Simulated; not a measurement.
## A barrier at the coupled-cluster level

Start structure (CH₈BNO, closed shell), relaxed at PBE0-D4/def2-TZVP:

```json
{"atom": "B1", "x (Å)": "-1.0563", "y (Å)": "1.2374", "z (Å)": "0.0982"}
{"atom": "N2", "x (Å)": "-0.5015", "y (Å)": "0.0667", "z (Å)": "0.5905"}
{"atom": "C3", "x (Å)": "-0.6396", "y (Å)": "-1.2648", "z (Å)": "0.0353"}
{"atom": "H4", "x (Å)": "-0.8717", "y (Å)": "2.2563", "z (Å)": "0.6986"}
{"atom": "H5", "x (Å)": "-1.6842", "y (Å)": "1.1959", "z (Å)": "-0.9209"}
{"atom": "H6", "x (Å)": "1.5071", "y (Å)": "0.4168", "z (Å)": "-0.3092"}
{"atom": "O7", "x (Å)": "2.4080", "y (Å)": "0.0851", "z (Å)": "-0.3986"}
{"atom": "H8", "x (Å)": "0.0055", "y (Å)": "0.0897", "z (Å)": "1.4635"}
{"atom": "H9", "x (Å)": "-1.1904", "y (Å)": "-1.2003", "z (Å)": "-0.9028"}
{"atom": "H10", "x (Å)": "0.3376", "y (Å)": "-1.7124", "z (Å)": "-0.1632"}
{"atom": "H11", "x (Å)": "-1.1899", "y (Å)": "-1.9210", "z (Å)": "0.7154"}
{"atom": "H12", "x (Å)": "2.8756", "y (Å)": "0.7508", "z (Å)": "-0.9066"}
```

The step: CH₆BN ([BH2][NH][CH3]) + H₂O → CH₅N ([CH3][NH2]) + BH₃O ([BH2][OH]) (still joined by a long B–N bond); bonds formed: B1–O7, N2–H6; bonds broken: H6–O7; bonds weakened to dative contacts: B1–N2. Program: an electronic-structure code. Basis: def2-TZVPP and def2-QZVPP. Cores are frozen in the correlated methods. Extrapolation: Hartree–Fock as exp(−7.88 √X), correlation as X^−2.97. Energies below are by CCSD(T) at an estimated basis limit (MP2 extrapolated from triple and quadruple zeta, plus CCSD(T) − MP2 in triple zeta).

Problem. What are the electronic barrier and the energy of the step, from the start structure to the end structure? (An estimate is asked for; the value comes from the calculation.)

Solution. By the calculation: Barrier 18.25 kcal/mol; step energy -9.73 kcal/mol (downhill); reverse barrier, their difference, 27.98 kcal/mol. Barrier and step energy count from the start structure, the reverse barrier from the end structure.

The saddle point: One imaginary mode of 1072i cm⁻¹.
| pair | start (Å) | saddle (Å) | end (Å) |
| --- | --- | --- | --- |
| B1–O7 | 3.68 | 1.63 | 1.44 |
| N2–H6 | 2.23 | 1.41 | 1.02 |
| B1–N2 | 1.39 | 1.55 | 1.66 |
| H6–O7 | 0.96 | 1.14 | 2.61 |

Zero-point energy (harmonic, PBE0-D4): ZPE is 62.96 kcal/mol at the start and 62.65 kcal/mol at the saddle, so the barrier goes from 18.25 to 17.94 kcal/mol.

The T1 diagnostic stays at or below 0.012.

The step is the kind of ligand exchange by which a precursor binds to a hydroxyl group, or is hydrolysed, in atomic layer deposition of oxides.

Labels in which every atom is bracketed show which atoms are joined, not bond orders.

For scale, one of the runs: CCSD(T)/def2-TZVPP, 236 basis functions, launched by `dft run in.yaml --threads 4 --pin off --events-out ev --progress --plain --max-ram 9574MiB`. Hardware: 4 CPU threads of an Intel Xeon, shared host. Wall time 110 s; peak host memory 4.6 GiB.
